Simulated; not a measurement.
Input (FCI/6-31G):

Input:
```yaml
crystal:
  periodic: [false, false, false]
  atoms:
    - {symbol: Ti, position_ang: [-0.00000000, -0.00000000, -0.07658610]}
    - {symbol: H, position_ang: [0.00000000, 0.00000000, 1.68489420]}
basis:
  gaussian:
    orbitals: 6-31G
magnetization: {spin_polarized: true, initial_magnetization: 3}
correlation: {method: fci, electrons: outside_noble_gas}
```

End of the output:

```
integrals: 0.01 GiB planned
648 factors; integrals over basis functions are off by at most 5.6e-8 eV
mean field: 0.08 GiB planned
mean field evaluation 1: about -23097.6861 eV, gradient 9.0e0 eV
mean field evaluation 2: about -23097.7127 eV, gradient 9.0e0 eV
mean field evaluation 4: about -23098.7120 eV, gradient 1.5e0 eV
mean field evaluation 8: about -23098.8533 eV, gradient 1.2e-1 eV
mean field evaluation 16: about -23098.8541 eV, gradient 2.0e-6 eV
mean field evaluation 32: about -23098.7900 eV, gradient 3.2e-2 eV
mean field evaluation 64: about -23099.1317 eV, gradient 1.9e-6 eV
mean field evaluation 96: about -23099.0510 eV, gradient 1.9e-5 eV
mean field evaluation 128: about -23099.1827 eV, gradient 4.4e-1 eV
mean field evaluation 160: about -23099.0510 eV, gradient 1.0e-1 eV
mean field evaluation 192: about -23099.3533 eV, gradient 4.0e-1 eV
mean field evaluation 224: about -23099.3580 eV, gradient 1.2e-1 eV
mean field evaluation 256: about -23099.2949 eV, gradient 1.7e-6 eV
mean field evaluation 288: about -23099.3586 eV, gradient 4.6e-6 eV
mean field -23099.35859121 eV, -848.8857709194 hartree, gradient 4.6e-6 eV, S^2 3.753506; 24 other end points of the search recorded, 0 dependent functions left out
determinant -23099.29486064 eV, -848.8834288640 hartree, with singles and doubles -23100.11350794 eV, -848.9135135976 hartree
determinant -23098.85410547 eV, -848.8672314105 hartree, with singles and doubles -23099.86874164 eV, -848.9045186020 hartree
determinant -23098.54760244 eV, -848.8559676319 hartree, with singles and doubles -23099.59564193 eV, -848.8944823726 hartree
determinant -23099.29486064 eV, -848.8834288640 hartree, with singles and doubles -23100.19410699 eV, -848.9164755581 hartree
determinant -23098.85410547 eV, -848.8672314105 hartree, with singles and doubles -23100.06331593 eV, -848.9116690751 hartree
determinant -23098.54760244 eV, -848.8559676319 hartree, with singles and doubles -23099.95030825 eV, -848.9075161193 hartree
9 core orbitals not correlated
reference -23099.28398962 eV, -848.8830293613 hartree; 4, 1 occupied and 18, 21 virtual orbitals, 648 factors
configuration interaction: 0.06 GiB planned
state -23100.27727221 eV, -848.9195318232 hartree
Total energy: -23100.27727221 eV, -848.9195318232 hartree
```

The spin state was set by rule; other spins were not relaxed.
